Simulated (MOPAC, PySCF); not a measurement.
[Zr(F)2(CH3)2], neutral singlet in the gas phase. 

Z-matrix (Å, degrees):
```
Zr
F 1 1.9104
F 1 1.9105 2 116.33
C 1 2.2100 2 108.73 3 123.22
H 4 1.1058 1 113.19 2 -59.74
H 4 1.1066 5 107.41 1 122.72
H 4 1.1070 5 107.35 6 115.37
C 1 2.2102 2 108.76 3 -123.06
H 8 1.1056 1 113.20 2 65.71
H 8 1.1065 9 107.41 1 122.52
H 8 1.1067 9 107.36 10 115.39
```
Charge 0, spin multiplicity 1.

All levels are single points at this geometry (r2SCAN-D4/def2-SVP); Pople sets use spherical d functions. Orbital energies aren't observables, and empty levels follow the basis.

PM7 in MOPAC gives dipole (D) = 1.48.

Estimate the dipole (D) from each of these levels: B3LYP-D3(BJ)/def2-TZVP in PySCF; PBE-D3(BJ)/def2-TZVP in PySCF; TPSSh-D3(BJ)/def2-TZVP in PySCF; B3LYP/6-311+G** (LANL2DZ on Zr) in PySCF; B3LYP/6-31G* (LANL2DZ on Zr) in PySCF; B3LYP/LANL2DZ in PySCF; BP86/6-31G* (LANL2DZ on Zr) in PySCF; M06-2X/6-31G* (LANL2DZ on Zr) in PySCF; PBE/6-31G* (LANL2DZ on Zr) in PySCF; SVWN5/6-31G* (LANL2DZ on Zr) in PySCF; HF/6-31G* (LANL2DZ on Zr) in PySCF; PM6 in MOPAC.


```
level                                     dipole (D)
----------------------------------------  ----------
B3LYP-D3(BJ)/def2-TZVP in PySCF                 1.33
PBE-D3(BJ)/def2-TZVP in PySCF                   1.26
TPSSh-D3(BJ)/def2-TZVP in PySCF                 1.21
B3LYP/6-311+G** (LANL2DZ on Zr) in PySCF        1.69
B3LYP/6-31G* (LANL2DZ on Zr) in PySCF           1.35
B3LYP/LANL2DZ in PySCF                          1.96
BP86/6-31G* (LANL2DZ on Zr) in PySCF            1.26
M06-2X/6-31G* (LANL2DZ on Zr) in PySCF          1.49
PBE/6-31G* (LANL2DZ on Zr) in PySCF             1.27
SVWN5/6-31G* (LANL2DZ on Zr) in PySCF           1.43
HF/6-31G* (LANL2DZ on Zr) in PySCF              1.35
PM6 in MOPAC                                    0.63
```
